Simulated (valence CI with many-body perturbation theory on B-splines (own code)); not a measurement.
# E1 transitions of Fr⁷³⁺

Calculated by configuration interaction combined with many-body perturbation theory (CI+MBPT): four valence electrons over a frozen Dirac-Fock core [Ne], a basis of 11 s, 11 p, 9 d, 7 f, 5 g, 2 h, 1 i functions for each j, with the one-electron correlation potential Σ1, the two-electron term Σ2, the three-electron term Σ3, Breit, model QED; selected CI, second order for the rest (own B-spline code, finite nucleus).

No measured spectrum was set against this ion. As an estimate, large intervals hold to a few tenths of a per cent, small ones and those within an open d or f shell to about a per cent.

Lines 1 to 50 of 263 in falling wavelength, among levels below 2374.2 eV, chosen from the strongest by gf and those to the six lowest levels. Wavelengths and rates use the calculated energies. Electric multipoles are in the length gauge, E1 and E2 with the static RPA response of the core. Weak lines are less certain than strong ones. Lines between different terms over intervals too small for the method are left out, as are lines whose strength nearly cancels. The highest levels of a list are the least certain.

Levels are named by their leading jj configuration (3d3/2^4 stands for four electrons in 3d with j = 3/2), which in mixed levels can hold well under half, so a name can repeat and another be missing. Letters in brackets count levels of one name in rising energy.

```
λ vac (Å)                           Upper                           Lower   A (s⁻¹)  S (a.u.)
    77.24          (3s 3p1/2 3d3/2^2) J=3              (3s^2 3d3/2^2) J=2  8.77e+09  1.40e-02
    69.56          (3s 3p1/2^2 3d3/2) J=2          (3s^2 3p1/2 3d3/2) J=1  1.15e+10  9.54e-03
    67.02      (3s 3p1/2 3p3/2 3d3/2) J=4          (3s^2 3p3/2 3d3/2) J=3  1.61e+10  2.15e-02
    64.77       (3p1/2^2 3p3/2 3d3/2) J=3  (3s 3p1/2 3p3/2 3d3/2) J=2 [d]  1.20e+10  1.13e-02
    62.25  (3s 3p1/2 3p3/2 3d5/2) J=4 [b]          (3s^2 3p3/2 3d5/2) J=3  1.07e+10  1.14e-02
    58.97      (3s 3p1/2 3p3/2 3d5/2) J=5          (3s^2 3p3/2 3d5/2) J=4  3.32e+10  3.69e-02
    58.77          (3s 3p1/2^2 3p3/2) J=2          (3s^2 3p1/2 3p3/2) J=2  2.03e+10  1.02e-02
    58.48          (3s 3p1/2 3p3/2^2) J=3              (3s^2 3p3/2^2) J=2  2.41e+10  1.67e-02
    58.35  (3s 3p1/2 3p3/2 3d3/2) J=2 [c]          (3s^2 3p3/2 3d3/2) J=1  1.19e+10  5.85e-03
    58.26  (3s 3p1/2 3p3/2 3d3/2) J=1 [c]          (3s^2 3p3/2 3d3/2) J=1  2.24e+10  6.56e-03
    57.47  (3s 3p1/2 3p3/2 3d5/2) J=4 [c]          (3s^2 3p3/2 3d5/2) J=3  2.21e+10  1.86e-02
    56.54  (3s 3p1/2 3p3/2 3d5/2) J=3 [b]          (3s^2 3p3/2 3d5/2) J=2  2.96e+10  1.85e-02
    56.52          (3s 3p1/2^2 3d5/2) J=3          (3s^2 3p1/2 3d5/2) J=3  2.77e+10  1.73e-02
    56.24  (3s 3p1/2 3p3/2 3d5/2) J=1 [c]          (3s^2 3p3/2 3d5/2) J=1  3.08e+10  8.11e-03
    56.07  (3s 3p1/2 3p3/2 3d3/2) J=3 [c]          (3s^2 3p3/2 3d3/2) J=3  3.34e+10  2.04e-02
    55.91          (3s 3p1/2^2 3d5/2) J=3          (3s^2 3p1/2 3d5/2) J=2  4.46e+10  2.69e-02
    55.90  (3s 3p1/2 3p3/2 3d5/2) J=2 [c]          (3s^2 3p3/2 3d5/2) J=1  2.09e+10  9.02e-03
    55.87          (3s 3p1/2^2 3p3/2) J=2          (3s^2 3p1/2 3p3/2) J=1  2.56e+10  1.10e-02
    55.83       (3p1/2^2 3p3/2 3d3/2) J=0  (3s 3p1/2 3p3/2 3d3/2) J=1 [b]  6.51e+10  5.59e-03
    55.26       (3p1/2^2 3p3/2 3d3/2) J=1  (3s 3p1/2 3p3/2 3d3/2) J=1 [c]  3.44e+10  8.59e-03
    55.17       (3p1/2^2 3p3/2 3d3/2) J=3  (3s 3p1/2 3p3/2 3d3/2) J=3 [c]  3.24e+10  1.88e-02
    54.50          (3s 3p1/2^2 3d3/2) J=1          (3s^2 3p1/2 3d3/2) J=2  5.61e+10  1.34e-02
    54.25  (3s 3p1/2 3p3/2 3d5/2) J=2 [b]          (3s^2 3p3/2 3d5/2) J=2  2.88e+10  1.13e-02
    54.09           (3p1/2^2 3p3/2^2) J=2      (3s 3p1/2 3p3/2^2) J=1 [a]  1.95e+10  7.63e-03
    53.54           (3p1/2^2 3p3/2^2) J=2      (3s 3p1/2 3p3/2^2) J=2 [b]  2.63e+10  9.95e-03
    53.13  (3s 3p1/2 3p3/2 3d5/2) J=2 [d]          (3s^2 3p3/2 3d5/2) J=1  2.54e+10  9.41e-03
    52.73  (3s 3p1/2 3p3/2 3d5/2) J=3 [d]          (3s^2 3p3/2 3d5/2) J=3  3.60e+10  1.82e-02
    52.68  (3s 3p1/2 3p3/2 3d5/2) J=2 [c]          (3s^2 3p3/2 3d5/2) J=3  2.82e+10  1.02e-02
    52.37          (3s 3p1/2 3d3/2^2) J=2  (3s 3p1/2 3p3/2 3d3/2) J=3 [b]  1.88e+10  6.66e-03
    52.37          (3s 3p1/2^2 3d5/2) J=2          (3s^2 3p1/2 3d5/2) J=3  6.23e+10  2.21e-02
    52.33          (3s 3p1/2^2 3d3/2) J=2          (3s^2 3p1/2 3d3/2) J=2  4.46e+10  1.58e-02
    52.28  (3s 3p1/2 3p3/2 3d5/2) J=4 [b]          (3s^2 3p3/2 3d5/2) J=4  1.45e+10  9.20e-03
    51.85          (3s 3p1/2^2 3d5/2) J=2          (3s^2 3p1/2 3d5/2) J=2  1.57e+10  5.41e-03
    51.48      (3s 3p1/2 3p3/2^2) J=2 [b]              (3s^2 3p3/2^2) J=2  4.08e+10  1.37e-02
    51.27          (3s 3p1/2^2 3p3/2) J=1          (3s^2 3p1/2 3p3/2) J=2  6.56e+10  1.31e-02
    50.98      (3s 3p1/2 3p3/2^2) J=1 [a]              (3s^2 3p3/2^2) J=2  3.28e+10  6.43e-03
    50.70          (3s 3p1/2 3d3/2^2) J=3  (3s 3p1/2 3p3/2 3d3/2) J=2 [c]  1.19e+10  5.35e-03
    50.62          (3s 3p1/2^2 3d3/2) J=1          (3s 3p1/2^2 3p3/2) J=1  2.34e+10  4.49e-03
    50.45          (3s 3p1/2 3d3/2^2) J=3  (3s 3p1/2 3p3/2 3d3/2) J=3 [c]  1.36e+10  6.04e-03
    50.43       (3p1/2^2 3p3/2 3d3/2) J=1  (3s 3p1/2 3p3/2 3d3/2) J=2 [b]  2.71e+10  5.14e-03
    50.41  (3s 3p1/2 3p3/2 3d3/2) J=1 [d]          (3s^2 3p3/2 3d3/2) J=2  3.10e+10  5.88e-03
    50.27          (3s 3p1/2 3d3/2^2) J=2  (3s 3p1/2 3p3/2 3d3/2) J=2 [b]  3.60e+10  1.13e-02
    50.21  (3s 3p1/2 3p3/2 3d5/2) J=2 [d]          (3s^2 3p3/2 3d5/2) J=3  2.19e+10  6.83e-03
    50.09           (3p1/2^2 3p3/2^2) J=0      (3s 3p1/2 3p3/2^2) J=1 [a]  1.25e+11  7.73e-03
    49.55  (3s 3p1/2 3p3/2 3d5/2) J=3 [c]          (3s^2 3p3/2 3d5/2) J=4  5.09e+10  2.14e-02
    49.52          (3s 3p1/2 3d3/2^2) J=1  (3s 3p1/2 3p3/2 3d3/2) J=2 [d]  3.18e+10  5.72e-03
    49.16       (3p1/2^2 3p3/2 3d3/2) J=1           (3p1/2^2 3p3/2^2) J=0  2.94e+10  5.17e-03
    49.05          (3s 3p1/2^2 3p3/2) J=1          (3s^2 3p1/2 3p3/2) J=1  2.46e+10  4.30e-03
    48.86  (3s 3p1/2 3p3/2 3d5/2) J=4 [c]          (3s^2 3p3/2 3d5/2) J=4  2.96e+10  1.54e-02
    48.74          (3s 3p1/2^2 3d3/2) J=2          (3s 3p1/2^2 3p3/2) J=1  1.41e+10  4.03e-03
```

Cost: the calculation behind this took 3.2 min of wall time on one thread of Arm Neoverse V2. The host was shared with other jobs, which can slow a run.
